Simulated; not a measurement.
Results of a calculation; reference values are marked as such.
No45+, configuration [Kr] 4d10 4f11. Level of theory: scalar-relativistic Kohn-Sham, r2SCAN, spin-unpolarised, spherical densities, finite nucleus; meta-GGA in the generalised Kohn-Sham scheme; Fermi nuclear charge, rms radius 5.9 fm (estimated from 0.836 A^(1/3) + 0.57 fm) (a radial shooting solver on a logarithmic mesh with Libxc functionals).

X-ray form factor f0, the Fourier transform of the density (f0(0) = 57):

sin(theta)/lambda (1/angstrom),f0 (electrons)
0.05,56.945
0.1,56.781
0.15,56.508
0.2,56.130
0.25,55.649
0.3,55.069
0.4,53.632
0.5,51.863
0.6,49.816
0.8,45.126
1,40.046
1.25,33.815
1.5,28.296
2,20.395

Run time: the calculation behind this took 0.11 s of wall time on one thread (processor not recorded).
